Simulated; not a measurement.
The iridium ion Ir72+, configuration [He] 2s2 3s1 (not the ground configuration).

Calculated with a radial shooting solver on a logarithmic mesh with Libxc functionals: scalar-relativistic Kohn-Sham, RPBE, spin-polarised, spherical densities, finite nucleus; open shells are filled with parallel spins first (spin-orbit coupling, left out, can overturn this in heavy ions); Fermi nuclear charge, rms radius 5.4032 fm.

Energy parts (eV):
part                      energy
total                 -226891.16
kinetic                270355.53
electron-nucleus      -501694.64
Hartree                  6552.52
exchange-correlation    -2104.57

Orbitals (lengths in bohr, moments of r in powers of bohr; r(90%) holds 90 % of the orbital's charge):
| orbital | occ. | eigenvalue (eV) | r(90%) | <r^4> | <r> |
|---|---|---|---|---|---|
| 1s up | 1 | -85040.65 | 0.0317 | 4.714e-07 | 0.01738 |
| 1s down | 1 | -85034.93 | 0.0317 | 4.713e-07 | 0.01738 |
| 2s up | 1 | -20944.01 | 0.109 | 0.00005900 | 0.07071 |
| 2s down | 1 | -20934.64 | 0.109 | 0.00005895 | 0.07071 |
| 3s up | 1 | -8932.460 | 0.240 | 0.001418 | 0.1655 |
| 3s down | 0 | -8897.315 | 0.240 | 0.001414 | 0.1653 |

The highest occupied level is 3s up at -8932.5 eV. Spin moment in Bohr magnetons: 1.

Run time: the run behind this took 0.09 s on one thread (processor not recorded).
